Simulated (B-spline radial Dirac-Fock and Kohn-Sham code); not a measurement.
Magnetic form factor of the 5d shell of Ds³⁸⁺

System: the Ds³⁸⁺ ion in the configuration 1s2 2s2 2p6 3s2 3p6 3d10 4s2 4p6 4d10 4f14 5s2 5p6 5d4 (predicted ground configuration).

The computed values come from a B-spline atomic structure program: configuration-average Dirac-Fock orbitals. ⟨j_K⟩ is the integral of the 5d radial density with the spherical Bessel function j_K(4πsr), s = sin θ/λ.

```
s (Å⁻¹)     ⟨j0⟩    ⟨j2⟩    ⟨j4⟩
      0   1.0000  0.0000  0.0000
   0.06   0.9914  0.0034  0.0000
   0.07   0.9883  0.0047  0.0000
   0.09   0.9807  0.0077  0.0000
   0.11   0.9712  0.0114  0.0000
   0.13   0.9600  0.0159  0.0001
   0.16   0.9400  0.0237  0.0002
    0.2   0.9075  0.0363  0.0005
   0.25   0.8587  0.0550  0.0011
   0.31   0.7898  0.0806  0.0025
   0.38   0.6986  0.1130  0.0054
   0.47   0.5717  0.1549  0.0116
   0.58   0.4149  0.1998  0.0236
   0.71   0.2475  0.2345  0.0439
   0.88   0.0850  0.2415  0.0769
   1.09  -0.0131  0.1960  0.1151
   1.35  -0.0169  0.1024  0.1362
```

Radial moments of the shell: ⟨r²⟩ = 0.3263, ⟨r⁴⟩ = 0.1471, ⟨r⁶⟩ = 0.08320 in powers of bohr.
